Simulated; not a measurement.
Input file for Ga(F)(OH)2(OH2) (FGaH₄O₃), SMILES O.[OH][Ga]([OH])[F] (of its parts, which are bonded in the computed structure), neutral, multiplicity 1, B3LYP-D3(BJ)/def2-SVP.

Input:
```yaml
crystal:
  periodic: [false, false, false]
  atoms:
    - {symbol: Ga, position_ang: [0.12231685, -0.13470239, -0.13623963]}
    - {symbol: F, position_ang: [1.22480007, 1.19885312, 0.24784038]}
    - {symbol: O, position_ang: [0.68365684, -1.72329401, 0.27292831]}
    - {symbol: H, position_ang: [1.40287036, -1.78974067, 0.89754755]}
    - {symbol: O, position_ang: [-1.02105853, 0.12928116, -1.42820645]}
    - {symbol: H, position_ang: [-0.92466059, -0.36585430, -2.23773242]}
    - {symbol: O, position_ang: [-1.22590722, 0.72404123, 1.28468648]}
    - {symbol: H, position_ang: [-1.99587102, 0.95500310, 0.74856234]}
    - {symbol: H, position_ang: [-0.79089059, 1.54646073, 1.54922112]}
basis:
  gaussian:
    orbitals: def2-SVP
hamiltonian:
  xc: b3lyp
  dispersion: d3bj
relax: {f_tol: 0.002, max_steps: 200}
```

Log of the run:

```
WARN dft: RAYON_NUM_THREADS=1 ignored (pool sized by the plan → 1); use --threads N
Functional definition: B3LYP
integrals: 0.06 GiB planned
1112 factors; integrals over basis functions are off by at most 2.8e-4 eV
mean field: 0.53 GiB planned
mean field evaluation 1: about -61277.9611 eV, gradient 9.3e1 eV
mean field evaluation 2: about -61251.3104 eV, gradient 1.5e2 eV
mean field evaluation 4: about -61291.9181 eV, gradient 7.6e0 eV
mean field evaluation 8: about -61292.0211 eV, gradient 1.2e-1 eV
mean field -61292.02109715 eV, -2252.4402300963 hartree, gradient 6.6e-5 eV, S^2 0.000000; 0 other end points of the search recorded, 0 dependent functions left out
the calculation of the forces begins
reference -61292.02133585 eV, -2252.4402388683 hartree; 34, 34 occupied and 74, 74 virtual orbitals, 1112 factors
relax step   1: F+E_penalty+E_count = -61292.25790207 eV  Δ(F+E_penalty+E_count) = +0.000e0 eV  max|allowed force component| = 1.418e0 eV/Å  Δτ_max = 0.0000 Å  (26 SCF iters, accepted)
these checks for a lower state are left out or cut short: starts, cluster_reference, orbital_swaps, neighbouring_geometries, increment
integrals: 0.06 GiB planned
1112 factors; integrals over basis functions are off by at most 2.9e-4 eV
mean field: 0.53 GiB planned
mean field evaluation 16: about -61292.0285 eV, gradient 6.2e0 eV
mean field -61292.09893717 eV, -2252.4430906643 hartree, gradient 1.4e-5 eV, S^2 0.000000; 0 other end points of the search recorded, 0 dependent functions left out
the calculation of the forces begins
reference -61292.09917586 eV, -2252.4430994358 hartree; 34, 34 occupied and 74, 74 virtual orbitals, 1112 factors
relax step   2: F+E_penalty+E_count = -61292.33656429 eV  Δ(F+E_penalty+E_count) = -7.866e-2 eV  max|allowed force component| = 6.860e-1 eV/Å  Δτ_max = 0.0906 Å  (29 SCF iters, accepted)
these checks for a lower state are left out or cut short: starts, cluster_reference, orbital_swaps, neighbouring_geometries, increment
integrals: 0.06 GiB planned
1112 factors; integrals over basis functions are off by at most 3.0e-4 eV
mean field: 0.53 GiB planned
mean field -61292.12367446 eV, -2252.4439997429 hartree, gradient 1.0e-5 eV, S^2 0.000000; 0 other end points of the search recorded, 0 dependent functions left out
the calculation of the forces begins
reference -61292.12391410 eV, -2252.4440085493 hartree; 34, 34 occupied and 74, 74 virtual orbitals, 1112 factors
relax step   3: F+E_penalty+E_count = -61292.36065418 eV  Δ(F+E_penalty+E_count) = -2.409e-2 eV  max|allowed force component| = 1.711e-1 eV/Å  Δτ_max = 0.0385 Å  (30 SCF iters, accepted)
these checks for a lower state are left out or cut short: starts, cluster_reference, orbital_swaps, neighbouring_geometries, increment
integrals: 0.06 GiB planned
1112 factors; integrals over basis functions are off by at most 3.1e-4 eV
mean field: 0.53 GiB planned
mean field evaluation 32: about -61292.1283 eV, gradient 9.5e-2 eV
mean field -61292.12829497 eV, -2252.4441695433 hartree, gradient 8.2e-6 eV, S^2 0.000000; 0 other end points of the search recorded, 0 dependent functions left out
the calculation of the forces begins
reference -61292.12853418 eV, -2252.4441783341 hartree; 34, 34 occupied and 74, 74 virtual orbitals, 1112 factors
relax step   4: F+E_penalty+E_count = -61292.36594044 eV  Δ(F+E_penalty+E_count) = -5.286e-3 eV  max|allowed force component| = 1.143e-1 eV/Å  Δτ_max = 0.0355 Å  (30 SCF iters, accepted)
these checks for a lower state are left out or cut short: starts, cluster_reference, orbital_swaps, neighbouring_geometries, increment
integrals: 0.06 GiB planned
1112 factors; integrals over basis functions are off by at most 3.0e-4 eV
mean field: 0.53 GiB planned
mean field -61292.13117063 eV, -2252.4442752219 hartree, gradient 8.9e-6 eV, S^2 0.000000; 0 other end points of the search recorded, 0 dependent functions left out
the calculation of the forces begins
reference -61292.13140974 eV, -2252.4442840090 hartree; 34, 34 occupied and 74, 74 virtual orbitals, 1112 factors
relax step   5: F+E_penalty+E_count = -61292.36929991 eV  Δ(F+E_penalty+E_count) = -3.359e-3 eV  max|allowed force component| = 7.120e-2 eV/Å  Δτ_max = 0.0403 Å  (29 SCF iters, accepted)
these checks for a lower state are left out or cut short: starts, cluster_reference, orbital_swaps, neighbouring_geometries, increment
integrals: 0.06 GiB planned
1112 factors; integrals over basis functions are off by at most 3.0e-4 eV
mean field: 0.53 GiB planned
mean field -61292.13254596 eV, -2252.4443257643 hartree, gradient 8.6e-6 eV, S^2 0.000000; 0 other end points of the search recorded, 0 dependent functions left out
the calculation of the forces begins
reference -61292.13278497 eV, -2252.4443345479 hartree; 34, 34 occupied and 74, 74 virtual orbitals, 1112 factors
relax step   6: F+E_penalty+E_count = -61292.37091453 eV  Δ(F+E_penalty+E_count) = -1.615e-3 eV  max|allowed force component| = 7.938e-2 eV/Å  Δτ_max = 0.0338 Å  (29 SCF iters, accepted)
these checks for a lower state are left out or cut short: starts, cluster_reference, orbital_swaps, neighbouring_geometries, increment
integrals: 0.06 GiB planned
1112 factors; integrals over basis functions are off by at most 2.9e-4 eV
mean field: 0.53 GiB planned
mean field -61292.13329401 eV, -2252.4443532549 hartree, gradient 8.1e-6 eV, S^2 0.000000; 0 other end points of the search recorded, 0 dependent functions left out
the calculation of the forces begins
reference -61292.13353301 eV, -2252.4443620379 hartree; 34, 34 occupied and 74, 74 virtual orbitals, 1112 factors
relax step   7: F+E_penalty+E_count = -61292.37166136 eV  Δ(F+E_penalty+E_count) = -7.468e-4 eV  max|allowed force component| = 8.853e-2 eV/Å  Δτ_max = 0.0280 Å  (30 SCF iters, accepted)
these checks for a lower state are left out or cut short: starts, cluster_reference, orbital_swaps, neighbouring_geometries, increment
integrals: 0.06 GiB planned
1112 factors; integrals over basis functions are off by at most 2.9e-4 eV
mean field: 0.53 GiB planned
mean field evaluation 64: about -61292.1338 eV, gradient 8.1e-6 eV
mean field -61292.13375246 eV, -2252.4443701023 hartree, gradient 8.1e-6 eV, S^2 0.000000; 0 other end points of the search recorded, 0 dependent functions left out
the calculation of the forces begins
reference -61292.13399134 eV, -2252.4443788811 hartree; 34, 34 occupied and 74, 74 virtual orbitals, 1112 factors
relax step   8: F+E_penalty+E_count = -61292.37206922 eV  Δ(F+E_penalty+E_count) = -4.079e-4 eV  max|allowed force component| = 4.286e-2 eV/Å  Δτ_max = 0.0169 Å  (30 SCF iters, accepted)
these checks for a lower state are left out or cut short: starts, cluster_reference, orbital_swaps, neighbouring_geometries, increment
integrals: 0.06 GiB planned
1112 factors; integrals over basis functions are off by at most 2.9e-4 eV
mean field: 0.53 GiB planned
mean field -61292.13385763 eV, -2252.4443739673 hartree, gradient 7.9e-6 eV, S^2 0.000000; 0 other end points of the search recorded, 0 dependent functions left out
the calculation of the forces begins
reference -61292.13409639 eV, -2252.4443827418 hartree; 34, 34 occupied and 74, 74 virtual orbitals, 1112 factors
relax step   9: F+E_penalty+E_count = -61292.37222045 eV  Δ(F+E_penalty+E_count) = -1.512e-4 eV  max|allowed force component| = 9.186e-3 eV/Å  Δτ_max = 0.0130 Å  (31 SCF iters, accepted)
these checks for a lower state are left out or cut short: starts, cluster_reference, orbital_swaps, neighbouring_geometries, increment
integrals: 0.06 GiB planned
1112 factors; integrals over basis functions are off by at most 2.9e-4 eV
mean field: 0.53 GiB planned
mean field -61292.13386294 eV, -2252.4443741625 hartree, gradient 1.6e-5 eV, S^2 0.000000; 0 other end points of the search recorded, 0 dependent functions left out
the calculation of the forces begins
reference -61292.13410171 eV, -2252.4443829372 hartree; 34, 34 occupied and 74, 74 virtual orbitals, 1112 factors
relax step  10: F+E_penalty+E_count = -61292.37225833 eV  Δ(F+E_penalty+E_count) = -3.788e-5 eV  max|allowed force component| = 1.045e-2 eV/Å  Δτ_max = 0.0046 Å  (24 SCF iters, accepted)
these checks for a lower state are left out or cut short: starts, cluster_reference, orbital_swaps, neighbouring_geometries, increment
integrals: 0.06 GiB planned
1112 factors; integrals over basis functions are off by at most 2.9e-4 eV
mean field: 0.53 GiB planned
mean field -61292.13383545 eV, -2252.4443731523 hartree, gradient 1.7e-5 eV, S^2 0.000000; 0 other end points of the search recorded, 0 dependent functions left out
the calculation of the forces begins
reference -61292.13407420 eV, -2252.4443819263 hartree; 34, 34 occupied and 74, 74 virtual orbitals, 1112 factors
relax step  11: F+E_penalty+E_count = -61292.37226769 eV  Δ(F+E_penalty+E_count) = -9.362e-6 eV  max|allowed force component| = 3.862e-3 eV/Å  Δτ_max = 0.0040 Å  (24 SCF iters, accepted)
these checks for a lower state are left out or cut short: starts, cluster_reference, orbital_swaps, neighbouring_geometries, increment
integrals: 0.06 GiB planned
1112 factors; integrals over basis functions are off by at most 2.9e-4 eV
mean field: 0.53 GiB planned
mean field -61292.13383272 eV, -2252.4443730520 hartree, gradient 6.8e-5 eV, S^2 0.000000; 0 other end points of the search recorded, 0 dependent functions left out
the calculation of the forces begins
reference -61292.13407148 eV, -2252.4443818262 hartree; 34, 34 occupied and 74, 74 virtual orbitals, 1112 factors
relax step  12: F+E_penalty+E_count = -61292.37227196 eV  Δ(F+E_penalty+E_count) = -4.273e-6 eV  max|allowed force component| = 4.541e-3 eV/Å  Δτ_max = 0.0023 Å  (21 SCF iters, accepted)
these checks for a lower state are left out or cut short: starts, cluster_reference, orbital_swaps, neighbouring_geometries, increment
integrals: 0.06 GiB planned
1112 factors; integrals over basis functions are off by at most 2.9e-4 eV
mean field: 0.53 GiB planned
mean field -61292.13382627 eV, -2252.4443728148 hartree, gradient 3.7e-5 eV, S^2 0.000000; 0 other end points of the search recorded, 0 dependent functions left out
the calculation of the forces begins
reference -61292.13406502 eV, -2252.4443815888 hartree; 34, 34 occupied and 74, 74 virtual orbitals, 1112 factors
relax step  13: F+E_penalty+E_count = -61292.37227577 eV  Δ(F+E_penalty+E_count) = -3.812e-6 eV  max|allowed force component| = 3.036e-3 eV/Å  Δτ_max = 0.0019 Å  (21 SCF iters, accepted)
these checks for a lower state are left out or cut short: starts, cluster_reference, orbital_swaps, neighbouring_geometries, increment
integrals: 0.06 GiB planned
1112 factors; integrals over basis functions are off by at most 2.9e-4 eV
mean field: 0.53 GiB planned
mean field -61292.13382464 eV, -2252.4443727552 hartree, gradient 4.7e-5 eV, S^2 0.000000; 0 other end points of the search recorded, 0 dependent functions left out
the calculation of the forces begins
reference -61292.13406341 eV, -2252.4443815295 hartree; 34, 34 occupied and 74, 74 virtual orbitals, 1112 factors
relax step  14: F+E_penalty+E_count = -61292.37227794 eV  Δ(F+E_penalty+E_count) = -2.170e-6 eV  max|allowed force component| = 1.445e-3 eV/Å  Δτ_max = 0.0015 Å  (20 SCF iters, accepted)
integrals: 0.06 GiB planned
1112 factors; integrals over basis functions are off by at most 2.9e-4 eV
mean field: 0.53 GiB planned
mean field evaluation 96: about -61292.1206 eV, gradient 9.8e-2 eV
mean field -61292.13382464 eV, -2252.4443727552 hartree, gradient 4.7e-5 eV, S^2 0.000000; 1 other end points of the search recorded, 0 dependent functions left out
the calculation of the forces begins
reference -61292.13406341 eV, -2252.4443815295 hartree; 34, 34 occupied and 74, 74 virtual orbitals, 1112 factors
Total energy: -61292.37251671 eV, -2252.4531445267 hartree
Atom 0 at     0.184019    -0.087251    -0.097422 Å, force    -0.001445     0.000217    -0.000304 eV/Å
Atom 1 at     1.277807     1.239069     0.356254 Å, force     0.000143    -0.000062    -0.000124 eV/Å
Atom 2 at     0.671388    -1.766678     0.269735 Å, force     0.000393     0.000851     0.000732 eV/Å
Atom 3 at     1.440399    -1.815327     0.851971 Å, force    -0.000051    -0.000699    -0.000239 eV/Å
Atom 4 at    -1.005691     0.257659    -1.407227 Å, force     0.000523    -0.001017    -0.000296 eV/Å
Atom 5 at    -1.092146    -0.436545    -2.071281 Å, force    -0.000052     0.000936     0.000238 eV/Å
Atom 6 at    -1.240647     0.696816     1.236565 Å, force     0.000465     0.000380    -0.000382 eV/Å
Atom 7 at    -1.919090     0.906591     0.566894 Å, force     0.000066    -0.000567    -0.000045 eV/Å
Atom 8 at    -0.840782     1.545714     1.493120 Å, force    -0.000042    -0.000039     0.000418 eV/Å
Dipole moment:    -0.376724     0.130151     0.210223 e Å
```

Self-consistency was reached.
